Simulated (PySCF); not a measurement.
A PySCF script (with the pyscf-properties extension) for the NMR shieldings of `C([AsH]BCC)CC`, C$_{5}$H$_{14}$AsB, on a GFN2-xTB geometry:

```python
import basis_set_exchange as bse
import numpy as np
from pyscf import gto, dft
from pyscf.prop import nmr

atoms = """
C    -3.522627    0.601485   -0.391807
C    -3.062258   -0.553161    0.498002
B    -1.547646   -0.967916    0.398468
As   -0.270551   -0.247145   -0.959452
C     1.389634   -0.409535    0.139359
C     2.544330    0.401964   -0.434914
C     3.809793    0.267269    0.404126
H    -3.014663    1.523561   -0.110106
H    -3.283973    0.389907   -1.435856
H    -4.596020    0.764351   -0.307436
H    -3.322012   -0.328985    1.538551
H    -3.657966   -1.441244    0.251748
H    -1.192915   -1.840009    1.107241
H    -0.517609    1.202608   -0.627780
H     1.661964   -1.468964    0.165573
H     1.194257   -0.099401    1.169447
H     2.252430    1.456127   -0.486206
H     2.747613    0.068964   -1.457650
H     4.619849    0.854484   -0.023179
H     3.632889    0.615448    1.420002
H     4.126559   -0.772864    0.450804
"""
names = dict.fromkeys(["C", "B", "As", "H"], "pcSseg-1")
basis = {el: gto.basis.parse(bse.get_basis(n, elements=[el], fmt="nwchem")) for el, n in names.items()}
mol = gto.M(atom=atoms, basis=basis, charge=0, verbose=0)
mf = dft.RKS(mol, xc="PBE0")
mf.grids.level = 2
mf.grids.alignment = dft.numint.BLKSIZE   # the property module wants whole blocks of grid points
mf.conv_tol = 1e-9
mf.kernel()

calc = nmr.RKS(mf)   # GIAO
C = mf.mo_coeff
Co = C[:, mf.mo_occ > 0]
resp = mf.gen_response(singlet=True, hermi=2)
def vind(x):   # induced exchange potential for any number of trial vectors
    d = np.einsum("pi,xij,qj->xpq", C, 2 * x.reshape(-1, C.shape[1], Co.shape[1]), Co, optimize=True)
    return np.einsum("xpq,pi,qj->xij", resp(d - d.transpose(0, 2, 1)), C, Co, optimize=True).ravel()
mo1, _ = nmr.rhf.solve_mo1(calc, with_cphf=vind)
sigma = calc.kernel(mo1)
for i, s in enumerate(sigma):   # ppm
    w = np.linalg.eigvalsh((s + s.T) / 2)
    print("%2d %-2s iso %8.1f  s11 %8.1f  s22 %8.1f  s33 %8.1f" % (i, mol.atom_pure_symbol(i), w.mean(), *w))
```

Problem. Give the expected output.

Solution. 
```
 0 C  iso    172.3  s11    162.7  s22    171.0  s33    183.1
 1 C  iso    155.7  s11    126.5  s22    160.6  s33    180.1
 2 B  iso    -10.4  s11   -118.1  s22    -27.8  s33    114.6
 3 As iso   1593.9  s11   1451.6  s22   1548.6  s33   1781.5
 4 C  iso    161.2  s11    133.2  s22    162.2  s33    188.2
 5 C  iso    157.8  s11    143.9  s22    155.6  s33    173.8
 6 C  iso    167.4  s11    153.4  s22    160.4  s33    188.3
 7 H  iso     30.3  s11     26.2  s22     30.1  s33     34.6
 8 H  iso     30.4  s11     25.8  s22     31.0  s33     34.5
 9 H  iso     30.4  s11     25.1  s22     28.2  s33     37.7
10 H  iso     29.7  s11     25.1  s22     28.3  s33     35.5
11 H  iso     30.1  s11     25.3  s22     28.6  s33     36.3
12 H  iso     21.9  s11     12.3  s22     25.1  s33     28.3
13 H  iso     28.1  s11     19.7  s22     27.1  s33     37.4
14 H  iso     30.2  s11     24.8  s22     29.7  s33     36.0
15 H  iso     29.5  s11     23.0  s22     30.7  s33     34.9
16 H  iso     30.4  s11     24.2  s22     32.1  s33     34.9
17 H  iso     30.0  s11     24.5  s22     30.9  s33     34.5
18 H  iso     30.3  s11     25.5  s22     27.5  s33     38.1
19 H  iso     30.8  s11     26.5  s22     29.1  s33     36.6
20 H  iso     30.7  s11     26.6  s22     28.9  s33     36.6
```

These numbers come from an equivalent density-fitted implementation of the same equations, which agrees with the script to about 0.01 ppm for H and up to a few tenths of a ppm for heavy atoms, so last digits may differ.

Relativistic effects, spin–orbit coupling among them, are left out; they matter for As and for the light atoms bonded to it.

Size and cost of the density-fitted run: 213 basis functions, 96 s wall time on 1 thread of an Arm Neoverse N1, shared host; peak memory 0.92 GiB.
